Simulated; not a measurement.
Consider the silylene formation by 1,1-elimination: `C[Si](F)([SiH3])S` → `C[Si]S` + `F[SiH3]`.

Computed with an electronic-structure code on PBE0-D4/def2-TZVP structures; ΔE is electronic, products minus reactants. CCSD(T)/CBS is the MP2 limit (def2-TZVPP, def2-QZVPP) plus CCSD(T) − MP2 in def2-TZVPP, frozen cores. This one scheme is used for every species. DFT in def2-TZVPP. Each species was taken in one conformer, which may not be the lowest.

CCSD(T)/CBS gives +1.89 eV.

**Question.** Another level gave +1.66 eV. Which?
A. MP2/def2-TZVPP
B. r2SCAN/def2-TZVPP
C. CCSD/def2-TZVPP
D. HF/def2-TZVPP

**Answer.** D. HF/def2-TZVPP 1.66, CCSD/def2-TZVPP 1.81, MP2/def2-TZVPP 1.92, r2SCAN 2.04 eV.

Largest T1 diagnostic among the species: 0.014.

From PBE to PBE0 (25 % exact exchange), in def2-TZVPP and without D4, ΔE moves by +0.11 eV. In def2-TZVPP, CCSD(T) changes the Hartree–Fock value by +0.18 eV (the triples alone add +0.02 eV) and MP2 changes it by +0.26 eV. The D4 term adds +0.19 eV with B3LYP and +0.11 eV with PBE0; it sums over pairs of atoms, weighted by their polarisabilities, and B3LYP, whose exchange is more repulsive, gets the larger term.

B3LYP here is the variant with VWN-RPA as its local correlation; programs differ in this.

CCSD(T)/CBS has its own doubt, a few kJ/mol and more with outer-core shells, so smaller differences from it don't rank the levels.

Wall times of runs on species here (5 to 12 atoms): PBE0-D4/def2-TZVPP single point (3 runs), 0.55 to 3.8 s each; CCSD(T)/def2-TZVPP single point (3 runs), 1.4 s to 3.6 min each; MP2/def2-QZVPP single point (2 runs), 16 to 25 s each; PBE0-D4/def2-TZVP relaxation (3 runs), 2.8 to 48 s each. They ran on 2 to 4 threads of Arm Neoverse V2 (where recorded). Some hosts were shared, so the times are rough. The program was a development build.
